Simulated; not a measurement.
Calculated with an electronic-structure code (gas phase, PBE0-D4/def2-TZVP geometries, no zero-point term in ΔE). CCSD(T)/CBS is the MP2 limit (def2-TZVPP, def2-QZVPP) plus CCSD(T) − MP2 in def2-TZVPP, frozen cores. One conformer a species, not always the lowest.

`BN[SiH2]C=C` + `C=CCN` → `C=C[SiH2]N` + `BNCC=C`  (formal exchange of groups at the Si–N bond)

```json
{"species": "`BN[SiH2]C=C`", "CCSD/CBS(def2) energy (Eh)": "-449.49699"}
{"species": "`C=CCN`", "CCSD/CBS(def2) energy (Eh)": "-173.00867"}
{"species": "`C=C[SiH2]N`", "CCSD/CBS(def2) energy (Eh)": "-424.07590"}
{"species": "`BNCC=C`", "CCSD/CBS(def2) energy (Eh)": "-198.43739"}
```

Q: Work out ΔE.

A: ΔE = (-424.07590) + (-198.43739) − (-449.49699) − (-173.00867) = -0.00763 Eh = -0.21 eV. CCSD(T)/CBS gives -0.21 eV.

Q: What do rigid-rotor, harmonic-oscillator terms from PBE0-D4/def2-TZVP frequencies (298.15 K, 1 bar) make of the CCSD(T)/CBS value? (Estimate.)

A: Computed: ΔZPE = -0.02 eV, ΔH = -0.23 eV, ΔS = -1 J/(mol·K), ΔG = -0.22 eV.

Largest T1 diagnostic among the species: 0.012.

Leaving LDA and LC-ωPBE aside and taking each functional with its dispersion term where it has one, the values, not all of them listed here, spread over 0.04 eV, from PBE-D4 to BHLYP-D4. LDA lies −0.08 eV from PBE without D4. In def2-TZVPP, CCSD(T) changes the Hartree–Fock value by −0.04 eV (the triples alone add −0.01 eV) and MP2 changes it by −0.05 eV.

Wall-clock times of runs on species here (11 to 13 atoms): PBE-D4/def2-TZVPP single point (4 runs), 2 to 6 s each; PBE0-D4/def2-TZVPP single point (4 runs), 1.9 to 6.5 s each; MP2/def2-QZVPP single point (4 runs), 16 to 51 s each; PBE0-D4/def2-TZVP vibrational analysis (4 runs), 86 s to 5.3 min each. They ran on 2 to 4 threads of Arm Neoverse V1 (where recorded). Some hosts were shared, and the program was a development build.
